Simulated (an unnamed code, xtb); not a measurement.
## Relative energy of two isomers of C2H2FZn

We compare a, `[H]/[C]=[CH]/[Zn][F]`, a doublet, with b, the doublet with the links of `F/C=[CH]\[Zn]`. Both are isolated molecules in the gas phase, relaxed with PBE0-D3(BJ)/def2-SVP.

Energies in hartree; the thermal terms are from PBE0-D3(BJ)/def2-SVP harmonic frequencies (ideal gas, rigid rotor, one conformer each, 298.15 K, 1 atm) and include the zero-point energy:

```
                               a            b
E, CCSD(T)/def2-SVP  −1954.505554  −1954.504931
  zero-point energy      0.029311      0.033646
       H(298 K) − E      0.035735      0.039216
       G(298 K) − E     −0.000551      0.004063
```

Task: Work out ΔE, ΔE₀, ΔH and ΔG for a → b in kcal/mol (1 Eh = 627.51 kcal/mol) and the equilibrium ratio [b]/[a].

Result: 1. ΔE = −1954.504931 − (−1954.505554) = +0.000623 Eh = +0.39 kcal/mol.
2. ΔE₀ = ΔE + ΔZPE = +0.000623 + (+0.004335) Eh = +3.11 kcal/mol.
3. ΔH = ΔE + (+0.003481) Eh = +2.58 kcal/mol.
4. ΔG = ΔE + (+0.004614) Eh = +3.29 kcal/mol, so ΔS = (ΔH − ΔG)/T = −10.0 J/(mol K).
5. kT = 0.9442 mEh, so K = [b]/[a] = exp(−ΔG/kT) = exp(−5.55) ≈ 0.0039.

Structure a is favoured at this temperature. An error of 1 kcal/mol in ΔG would change K by a factor of 5.4. Mirror images and further conformers aren't counted.

As drawn, b has 1 C–F in place of 1 F–Zn.

Other levels gave ΔE = −3.5 (PBE0-D3(BJ)/def2-SVP); +3.0 (HF/def2-SVP); −1.7 (MP2/def2-SVP) kcal/mol. Open shells are spin-unrestricted, with notable spin contamination. The correlated steps freeze 8 core orbitals; the last core shell of Zn is correlated, in a basis made for valence electrons. Programs: unnamed code.

The unnamed code was a development build.
